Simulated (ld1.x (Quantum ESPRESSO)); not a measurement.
erbium (Er): ultrasoft pseudisation with revPBE, scalar-relativistic reference atom.

erbium, ultrasoft, made with ld1.x (Quantum ESPRESSO) 7.5 (revPBE, scalar-relativistic). Core [Xe], reference 4f12 5d0 6s2 6p0. Waves: 6s (bound): rcut 2.25, rcutus 2.50 bohr; 6s channel at 0.35 Ry: rcut 2.25, rcutus 2.50 bohr; 6p (bound, empty): rcut 3.95, rcutus 4.40 bohr; 6p channel at 0.5 Ry: rcut 3.95, rcutus 4.40 bohr; 5d (bound, empty): rcut 2.10, rcutus 2.20 bohr; 5d channel at 4.85 Ry: rcut 2.10, rcutus 2.20 bohr; 4f (bound): rcut 1.35, rcutus 1.45 bohr; 4f channel at 4 Ry: rcut 1.35, rcutus 1.45 bohr. Local part: all-electron potential smoothed inside 1.50 bohr (lloc = -1). Core correction: none. Augmentation charge: built from norm-conserving waves at rcut, not smoothed further.

All-electron outer shells of the reference configuration (revPBE, scalar-relativistic, ld1.x):

| shell | level (eV) | outermost node (bohr) | outermost maximum (bohr) |
| --- | --- | --- | --- |
| 5s | -51.86 | 0.60 | 1.11 |
| 5p | -26.38 | 0.65 | 1.28 |
| 6s | -3.78 | 1.52 | 3.42 |
| 4f | -3.11 | – | 0.51 |
| 6p | -1.13 | 1.87 | 4.74 |
| 5d | -0.87 | 0.73 | 2.10 |

Q: Does this generation succeed?

A: No. ld1.x (Quantum ESPRESSO) 7.5 stopped with "run_pseudo: Errors in PS-KS equation": the pseudo-atom solver did not find the valence states with the expected number of nodes, which is the usual sign of a ghost state. Before that it printed "Warning: n=1, l=0 expected 0 nodes, found 1".

The calculation behind this lasted 1.6 s of wall time on one thread (processor not recorded).
